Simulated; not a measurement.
Someone proposes this structure and relaxes it. SiH(SiH3)3, start shape: tetrahedral.

```xyz
14

Si     0.0000     0.0000     0.6539
H      0.0000     0.0000     2.1145
Si     2.1528     0.0000    -0.1072
H      3.0836     0.0000     1.0435
H      2.3860    -1.2082    -0.9295
H      2.3860     1.2082    -0.9295
Si    -1.0764     1.8644    -0.1072
H     -0.5038     2.2677    -1.4110
H     -2.5175     1.5702    -0.2719
H     -0.9065     2.9653     0.8672
Si    -1.0764    -1.8644    -0.1072
H     -0.5038    -2.2677    -1.4110
H     -0.9065    -2.9653     0.8672
H     -2.5175    -1.5702    -0.2719
```
Charge 0, spin multiplicity 1.

The numbers are results of PBE0/def2-TZVP, restricted as run, not measurements.

After 14 energy evaluations the energy has fallen by 14.94 kJ/mol and the intended bonds are there, in a shape that is tetrahedral. The end point (Cs): first-order saddle, 87i cm⁻¹. The lowest imaginary mode moves mainly H4, H5, H6. The symmetry of the start probably held the run here.
Followed downhill from there, the structure relaxes by a further 3.39 kJ/mol and now the bonds are those of the previous point, in a shape that is tetrahedral (now against before: another conformation, H–Si–Si–Si torsions 58/59° against 1/59°). The end point (C3v): minimum.

Final distances Si1–H2 1.493 Å, Si1–Si3 2.341 Å, Si1–Si7 2.341 Å, Si1–Si11 2.341 Å; angles at Si1 109, 109, 109, 110, 110, 110°.

Bonds are judged by distance (1.2 times the sum of covalent radii, 1.32 for bridging hydrogen, 1.5 where pieces are held stiffly; atoms across a flat four-ring of two O, N, S or halogen bridges, and doubly bridged s-block atoms, are not joined).
